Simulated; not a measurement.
**Energy profile**

The step: CH₄AlCl ([CH3][AlH][Cl]) + H₂O → CH₄AlClO ([CH3][Al]([OH])[Cl]) + H₂; bonds formed: H2–H5; dative contacts that become bonds: Al1–O6; bonds broken: Al1–H2, H5–O6 (atoms numbered as in the saddle structure below).

```
10
angstrom
Al -0.2286 -0.0386 0.4153
H 0.3882 -1.6552 0.7601
C -0.7139 0.2787 -1.4265
Cl -1.4706 0.5661 2.0164
H 1.1887 -0.9753 0.9764
O 1.5434 0.1953 0.9028
H 0.0448 -0.1040 -2.1140
H -0.8296 1.3500 -1.6170
H -1.6656 -0.1988 -1.6748
H 1.7435 0.5817 1.7614
```

Electronic energies by CCSD(T) at an estimated basis limit (MP2 extrapolated from triple and quadruple zeta, plus CCSD(T) − MP2 in triple zeta), on PBE0-D4/def2-TZVP structures; CH$_{6}$AlClO, closed shell; no counterpoise correction. Program: an electronic-structure code. Basis: def2-TZVPP and def2-QZVPP. Cores are frozen in the correlated methods. Extrapolation: Hartree–Fock as exp(−7.88 √X), correlation as X^−2.97.

Problem. Give the profile in eV, counted from the separated reactants. (To be estimated.)

Solution. Computed:
| point | eV |
| --- | --- |
| separated: CH$_{4}$AlCl (linked as [CH3][AlH][Cl]; Al1, H2, C3, Cl4, H7, H8, H9; singlet) + H$_{2}$O (H5, O6, H10; singlet) | 0.000 |
| start structure | -0.970 |
| saddle | -0.196 |
| end structure | -1.351 |
| separated: CH$_{4}$AlClO (linked as [CH3][Al]([OH])[Cl]; Al1, C3, Cl4, O6, H7, H8, H9, H10; singlet) + H$_{2}$ (H2, H5; singlet) | -1.286 |
The saddle lies below the separated reactants: the barrier is submerged.

The T1 diagnostic stays at or below 0.011.

The step is the kind of ligand exchange by which a precursor binds to a hydroxyl group, or is hydrolysed, in atomic layer deposition of oxides.

For scale, one of the runs: CCSD(T)/def2-TZVPP, 230 basis functions, launched by `dft run in.yaml --threads 4 --pin off --events-out ev --progress --plain --max-ram 9574MiB`. The run took 100 s on 4 CPU threads of an Intel Xeon (shared host), with 3.8 GiB of host memory at its peak.
